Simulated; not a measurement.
Results of a calculation; reference values are marked as such.
Og0.625+, configuration [Rn] 5f14 6d10 7s1.375 7p6 (fractional occupations, a model configuration). Code: a radial shooting solver on a logarithmic mesh with Libxc functionals. Model: scalar-relativistic Kohn-Sham, PBEsol, spin-unpolarised, spherical densities, finite nucleus; Fermi nuclear charge, rms radius 6.14 fm (estimated from 0.836 A^(1/3) + 0.57 fm).

Normalised radial functions P(r) = r R(r), r in bohr:

```
   r/bohr * 5d, o 5f, + 7p (the largest magnitude, 1.62, reaches the edge; | marks zero, & curves that meet)
  0.00149                             &
 0.001734                             &
 0.002035                             &
 0.002369                             &
  0.00278                             &
 0.003263                             &
 0.003798                             &
 0.004457                             &
 0.005189                             &+
 0.006089                             &+
 0.007146                             &+
 0.008319                             &+
 0.009762                             o&
  0.01137                             o&
  0.01334                             o&
  0.01565                             o &
  0.01822                             o &
  0.02138                             o +*
  0.02489                             o + *
  0.02921                             |&    *
  0.03401                             |&     *
  0.03991                             +o       *
  0.04683                            +| o        *
  0.05452                            +|  o        *
  0.06398                           + |   o       *
  0.07448                           + |     o    *
   0.0874                           + |       &
   0.1026                            +|  *      o
   0.1194                          *  +           o
   0.1401                    *        | +           o
   0.1631               *             |  +          o
   0.1914             *               |  +        o
   0.2229               *             | +      o
   0.2615                      *      + o
   0.3069                        o  + |   *
   0.3573                o        +   |              *
   0.4193         o               +   |                      *
   0.4881      o                    + |                          *
   0.5728     o                       |+                        *
   0.6722       o                     |   +               *
   0.7825            o                |     +       *
   0.9183                 o           |    +  *
    1.069                     o       |  +*
    1.255                        o  + | *
    1.472                       +   o |*
    1.714                   +        o*
    2.011                 +           &
    2.341                 +           &
    2.748                  +          &
    3.199                    +        &
    3.754                       +     &
    4.405                         +   &
    5.128                           + &
    6.018                            +&
    7.006                             &
    8.222                             &
```

5d: eigenvalue -398.41 eV, 2 radial nodes at r = 0.112, 0.290 bohr, <r> = 0.535 bohr, 90 % of the charge inside 0.768 bohr. 5f: eigenvalue -161.66 eV, 1 radial node at r = 0.275 bohr, <r> = 0.611 bohr, 90 % of the charge inside 0.908 bohr. 7p: eigenvalue -12.329 eV, 5 radial nodes at r = 0.0420, 0.119, 0.262, 0.540, 1.18 bohr, <r> = 2.56 bohr, 90 % of the charge inside 3.73 bohr.

Timing: the calculation behind this took 0.21 s of wall time on one thread (processor not recorded).
